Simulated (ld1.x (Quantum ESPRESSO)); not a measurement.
## Building the PAW potential for Pd (BP86, scalar-relativistic).

```json
{"Element": "Pd", "Generator": "ld1.x (Quantum ESPRESSO) 7.5", "Type": "PAW", "Functional": "BP86", "Relativity": "scalar-relativistic", "Frozen core": "[Ar] 3d10", "Valence charge": "18", "Reference configuration": "4s2 4p6 4d10 5s0 5p0", "Partial waves": "4s (bound): rcut 1.25, rcutus 1.35 bohr; 5s (bound, empty): rcut 1.25, rcutus 1.35 bohr; 4p (bound): rcut 1.60, rcutus 1.90 bohr; 5p (bound, empty): rcut 1.60, rcutus 1.90 bohr; 4d (bound): rcut 1.85, rcutus 2.15 bohr; 4d channel at 0.3 Ry: rcut 1.85, rcutus 2.15 bohr", "Local potential": "all-electron potential smoothed inside 1.75 bohr (lloc = -1)", "Core correction": "a·sin(br)/r model core inside 1.10 bohr", "Augmentation charge": "PSQ, inside the norm-conserving radii"}
```

All-electron outer shells of the reference configuration (BP86, scalar-relativistic, ld1.x):

```json
{"shell": "3p", "level (eV)": "-516.35", "outermost node (bohr)": "0.15", "outermost maximum (bohr)": "0.34"}
{"shell": "3d", "level (eV)": "-325.77", "outermost node (bohr)": "–", "outermost maximum (bohr)": "0.28"}
{"shell": "4s", "level (eV)": "-85.50", "outermost node (bohr)": "0.45", "outermost maximum (bohr)": "0.85"}
{"shell": "4p", "level (eV)": "-51.34", "outermost node (bohr)": "0.46", "outermost maximum (bohr)": "0.91"}
{"shell": "4d", "level (eV)": "-4.19", "outermost node (bohr)": "0.45", "outermost maximum (bohr)": "1.10"}
{"shell": "5s", "level (eV)": "-3.45", "outermost node (bohr)": "1.15", "outermost maximum (bohr)": "2.67"}
{"shell": "5p", "level (eV)": "-0.30", "outermost node (bohr)": "1.32", "outermost maximum (bohr)": "4.19"}
```

Question: Does the generator finish with these settings?

Answer: Yes, a potential is produced and its reference levels are reproduced.

Question: Is the overlap operator S = 1 + Σ q|β⟩⟨β| positive definite (Bessel basis up to 400 Ry)?

Answer: No: its lowest eigenvalue is -0.429, in the s channel, so the generalised eigenproblem breaks down once the basis is large enough.

Its largest configuration-test error is +7.4 meV (4s2 4p6 4d8 5s0 5p0). Test run stopped at test 3 of 7 (negative rho).

The ghost test of this file was not conclusive. Its overlap operator is not positive definite in a basis up to 400 Ry (lowest eigenvalue s -0.43, p -0.08), so the file is unfit for use: the generalised eigenproblem breaks down once the basis is large enough, and its test numbers describe a broken file.

Run time: the run behind this took 7.7 s (wall time) on one thread (processor not recorded).
